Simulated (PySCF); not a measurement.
InMe2(acac), C7H13InO2.
SMILES: `CC1=CC(C)=[O]->[In]([CH3])([CH3])[O]1`

Computed, not measured: TDDFT PBE0/def2-SVPD, vertical, gas phase, core orbitals frozen in the response, def2 core potentials past Kr (PySCF). Isolated species at its PBE0-D3(BJ)/def2-SVP geometry (one conformer only). Spin–orbit coupling is left out.

Task: Predict the UV-vis stick spectrum at this level.

Result: 

| state | λ (nm) | E (eV) | f | \|μ\| (D) | main configurations (H = HOMO, L = LUMO) |
| --- | --- | --- | --- | --- | --- |
| S1 | 276.7 | 4.48 | 0.0016 | 0.30 | H-2→L (98%) |
| S2 | 273.5 | 4.53 | 0.130 | 2.75 | H→L (93%) |
| S3 | 233.2 | 5.32 | 0.060 | 1.73 | H-1→L (48%), H-3→L (46%) |
| S4 | 232.9 | 5.32 | 0.070 | 1.86 | H-1→L (47%), H-3→L (46%) |
| S5 | 220.7 | 5.62 | 0.025 | 1.08 | H→L+1 (95%) |
| S6 | 202.1 | 6.13 | 0.0003 | 0.12 | H→L+2 (94%) |
| S7 | 197.1 | 6.29 | 0.124 | 2.28 | H→L+3 (73%), H-1→L+1 (20%) |
| S8 | 190.7 | 6.50 | 0.065 | 1.63 | H-1→L+1 (76%), H→L+3 (20%) |
| S9 | 188.5 | 6.58 | 0.042 | 1.30 | H-2→L+1 (96%) |

Triplets (Tamm–Dancoff): T1 3.12 eV, H→L (92%); T2 4.15 eV, H-2→L (98%); T3 5.03 eV, H-1→L (89%); T4 5.07 eV, H-3→L (86%).

The lowest singlet lies at 4.48 eV (277 nm, ultraviolet) and is very weak; its leading configuration is HOMO-2→LUMO (98%). The largest oscillator strength of a single state is 0.130. S3/S4 lie within about 0.01 eV of each other. Löwdin shares by element: HOMO carbon 38% or more, oxygen 28% (atoms not listed hold the other 34%); LUMO carbon 47% or more, oxygen 28% (atoms not listed hold the other 25%). Weighted by f, the mean energy of these states is 5.62 eV. Of the 9 states listed, 7 reach f = 0.01 and 1 stays under 0.0005. The listed states span 2.10 eV, and the widest gap between neighbours is 0.78 eV (S2 to S3). Orbitals of the list HOMO-3 to LUMO+2 that lie within 0.01 eV of each other are written together with a slash and their weights summed (≥ marks a lower bound); for degenerate orbitals outside that list single weights are arbitrary. Only the lowest 10 singlets were computed, as vertical energies without vibronic structure. The highest level found (6.83 eV, f 0.0004 so far) is left out, since the window may have cut off a degenerate partner.

Run time: the TDDFT PBE0/def2-SVPD run behind this (23 atoms in its input) needed 2.8 min (wall time) on one thread of Arm Neoverse V1, with a peak memory of 1.5 GiB. The host was shared with other jobs.
